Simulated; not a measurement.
Reaction (substitution at a C–C bond): `C=C[CH2][AlH][Cl]` + `N[SiH2][AlH2]` → `C=CN[SiH2][AlH2]` + `[CH3][AlH][Cl]`

Isolated molecules relaxed with PBE0-D4/def2-TZVP; ΔE leaves out vibrations. CBS: MP2 limit from def2 TZ/QZ plus the TZ coupled-cluster correction, frozen cores. Each species was taken in one conformer, which may not be the lowest.

`C=C[CH2][AlH][Cl]`:

```xyz
11

C    -0.514    0.295    1.309
C    -0.442   -0.745    0.444
C     0.679   -1.014   -0.461
Al    0.110    0.776   -1.105
Cl    1.488    2.340   -0.751
H    -1.437    0.524    1.825
H     0.366    0.868    1.590
H    -1.369   -1.278    0.238
H     0.590   -1.918   -1.052
H     1.669   -0.890   -0.021
H    -1.140    1.042   -2.018
```

`N[SiH2][AlH2]`:

Cartesian coordinates in Å:
```
N 0.605 -0.296 1.534
Si -0.684 -0.093 0.397
Al 0.250 0.531 -1.789
H 1.461 -0.733 1.235
H 0.402 -0.532 2.493
H -1.590 0.969 0.925
H -1.575 -1.293 0.236
H -0.667 1.145 -2.934
H 1.797 0.304 -2.099
```

`C=CN[SiH2][AlH2]`:

Z-matrix (Å, degrees):
```
C
Al 1 2.200
C 1 1.396 2 98.9
H 1 1.089 2 91.8 3 117.9
H 1 1.084 2 114.5 3 -124.7
Si 2 2.493 1 78.5 3 -50.9
H 2 1.594 1 108.3 3 -171.7
H 2 1.600 1 108.6 3 55.7
N 3 1.322 1 122.5 2 55.9
H 3 1.089 1 120.1 2 -118.1
H 6 1.493 2 130.2 1 140.8
H 6 1.497 2 119.4 1 -69.5
H 9 1.008 3 116.4 1 -178.5
```

`[CH3][AlH][Cl]`:

Cartesian coordinates in Å:
```
C 0.252 0.662 0.616
Al -0.358 -0.754 -0.558
Cl 0.470 -0.926 -2.485
H -0.586 1.301 0.913
H 1.013 1.292 0.153
H 0.667 0.246 1.540
H -1.458 -1.821 -0.178
```

```csv
species,CCSD/def2-TZVPP energy (Eh)
`C=C[CH2][AlH][Cl]`,-819.44573
`N[SiH2][AlH2]`,-589.30899
`C=CN[SiH2][AlH2]`,-666.55698
`[CH3][AlH][Cl]`,-742.21593
```

Problem. Work out ΔE.

Solution. ΔE = (-666.55698) + (-742.21593) − (-819.44573) − (-589.30899) = -0.01819 Eh = -47.8 kJ/mol. CCSD(T)/CBS gives -48.9 kJ/mol.

Largest T1 diagnostic among the species: 0.016.

In def2-TZVPP, CCSD(T) changes the Hartree–Fock value by −12.9 kJ/mol (the triples alone add −4.2 kJ/mol) and MP2 changes it by −11.4 kJ/mol. From PBE to PBE0 (25 % exact exchange), in def2-TZVPP and without D4, ΔE moves by +4.3 kJ/mol. The D4 term adds −4.8 kJ/mol with B3LYP and −2.4 kJ/mol with PBE0; it sums over pairs of atoms, weighted by their polarisabilities, and B3LYP, whose exchange is more repulsive, gets the larger term.

B3LYP here is the variant with VWN-RPA as its local correlation; programs differ in this.

Wall times of runs on species here (7 to 13 atoms): PBE0-D4/def2-TZVPP single point (4 runs), 1.5 to 2.9 s each; PBE0-D4/def2-TZVP relaxation (4 runs), 8 to 35 s each; CCSD(T)/def2-TZVPP single point (4 runs), 16 to 97 s each; PBE0-D4/def2-TZVP vibrational analysis (3 runs), 58 s to 2.5 min each. They ran on 2 to 4 threads of AMD EPYC 7B13 or AMD EPYC 9R45 (where recorded). Some hosts were shared, so the times are rough. The program was a development build.
